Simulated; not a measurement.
The numbers below are computed, except where a source is named.
In+, 48 electrons, occupied as [Kr] 4d10 5s2 (the NIST ground configuration). Level of theory: Dirac Kohn-Sham, PBE, spin-unpolarised, spherical densities, finite nucleus; Fermi nuclear charge, rms radius 4.6156 fm (a radial shooting solver on a logarithmic mesh with Libxc functionals).

Radial electron density D(r) = 4 pi r^2 rho(r):

| r (bohr) | D(r) (e/bohr) |
|---|---|
| 0.004926 | 19.57 |
| 0.005689 | 23.77 |
| 0.00657 | 28.54 |
| 0.007527 | 33.51 |
| 0.008693 | 39.14 |
| 0.01004 | 44.95 |
| 0.01159 | 50.62 |
| 0.01339 | 55.77 |
| 0.01534 | 59.74 |
| 0.01772 | 62.61 |
| 0.02046 | 63.79 |
| 0.02363 | 63.19 |
| 0.02729 | 61.12 |
| 0.03127 | 58.44 |
| 0.03611 | 55.89 |
| 0.0417 | 54.91 |
| 0.04816 | 56.55 |
| 0.05562 | 61.16 |
| 0.06372 | 67.57 |
| 0.07359 | 74.65 |
| 0.08499 | 79.46 |
| 0.09815 | 79.71 |
| 0.1134 | 74.77 |
| 0.1309 | 66.44 |
| 0.15 | 58.88 |
| 0.1732 | 54.94 |
| 0.2 | 56.71 |
| 0.231 | 61.95 |
| 0.2668 | 65.50 |
| 0.3057 | 62.96 |
| 0.353 | 52.95 |
| 0.4077 | 38.88 |
| 0.4708 | 26.52 |
| 0.5438 | 20.02 |
| 0.623 | 19.31 |
| 0.7195 | 21.14 |
| 0.8309 | 21.93 |
| 0.9596 | 19.93 |
| 1.108 | 15.80 |
| 1.27 | 11.43 |
| 1.466 | 7.542 |
| 1.693 | 4.818 |
| 1.956 | 3.091 |
| 2.259 | 2.005 |
| 2.609 | 1.278 |
| 2.989 | 0.7885 |
| 3.451 | 0.4275 |
| 3.986 | 0.2018 |
| 4.603 | 0.08023 |
| 5.316 | 0.02580 |
| 6.091 | 0.007017 |
| 7.034 | 0.001336 |
| 8.124 | 0.0001839 |

D(r) has 4 maxima, at r = 0.0210, 0.0921, 0.271, 0.811 bohr, and minima at 0.0414, 0.177, 0.594 bohr, inside which lie 2.04, 11.17, 29.00 electrons.

The run behind this took 0.12 s of wall time on one thread (processor not recorded).
